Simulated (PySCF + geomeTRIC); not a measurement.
A geometry relaxed with r2SCAN-D4/def2-TZVP (PySCF + geomeTRIC), charge 0, multiplicity 1:

```xyz
7

O      1.7500    -0.4236    -1.0286
C      1.1412     0.0449    -0.0949
Si    -0.7815    -0.0194     0.0516
H      1.7080     0.5446     0.7336
H     -1.2839     1.3763     0.1442
H     -1.3472    -0.7168    -1.1244
H     -1.1255    -0.7242     1.3141
```

Q: Write the SMILES and the bond lengths and angles.

A: `O=C[SiH3]`
Bonds (Å): O1–C2 1.209, C2–Si3 1.929, C2–H4 1.121, Si3–H5 1.486, Si3–H6 1.480, Si3–H7 1.486. Angles (°): O1–C2–Si3 123.2, O1–C2–H4 119.3, Si3–C2–H4 117.5, C2–Si3–H5 108.1, C2–Si3–H6 109.7, C2–Si3–H7 108.1, H5–Si3–H6 111.3, H5–Si3–H7 108.3, H6–Si3–H7 111.3.
